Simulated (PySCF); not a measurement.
# Electron correlation in Bh⁶⁴⁺ (bohrium, charge +64)

Starting occupation: [Kr] 4d7, 4d3/2 with m_j = -3/2, -1/2, +1/2, +3/2, 4d5/2 with m_j = +1/2, +3/2, +5/2. Computed with PySCF 2.14 in an even-tempered Gaussian basis (15 s from 12 bohr⁻², ratio 2.8; 14 p from 16 bohr⁻², ratio 2.8; 9 d from 16 bohr⁻², ratio 2.8; 3 f from 62 bohr⁻², ratio 3), with X2C-1e with screened-nucleus spin-orbit coupling, Gaussian nucleus. Frozen: [Ar] 3d10; 15 electrons correlated; the 86 highest virtual spinors left out.

MP2 pair energies summed by pair of shells (mhartree):

| pair | energy | share (%) |
| --- | --- | --- |
| 4d3/2-4p3/2 | -51.77 | 17.3 |
| 4d5/2-4p3/2 | -46.29 | 15.5 |
| 4d3/2-4d5/2 | -44.92 | 15.0 |
| 4d3/2-4d3/2 | -30.95 | 10.4 |
| 4p3/2-4p3/2 | -19.69 | 6.6 |
| 4p1/2-4p3/2 | -15.48 | 5.2 |
| 4d3/2-4s1/2 | -15.13 | 5.1 |
| 4d3/2-4p1/2 | -14.32 | 4.8 |
| 4p3/2-4s1/2 | -13.30 | 4.5 |
| 4d5/2-4p1/2 | -11.04 | 3.7 |
| 4d5/2-4s1/2 | -10.50 | 3.5 |
| 4d5/2-4d5/2 | -9.16 | 3.1 |
| 4p1/2-4s1/2 | -7.74 | 2.6 |
| 4p1/2-4p1/2 | -4.64 | 1.6 |
| 4s1/2-4s1/2 | -3.59 | 1.2 |

Total MP2 correlation energy: -298.53 mhartree.

At this charge the one-electron X2C treatment keeps the bare 1/r₁₂, with no two-electron picture change or Breit term. The effect here is smaller than on the frozen 1s shell.

Timing: the PySCF run behind this needed 1.7 s (wall time) on one thread of Arm Neoverse V1. The host was shared with other jobs, which can slow a run. Work shared with other runs, such as the integrals, isn't counted.
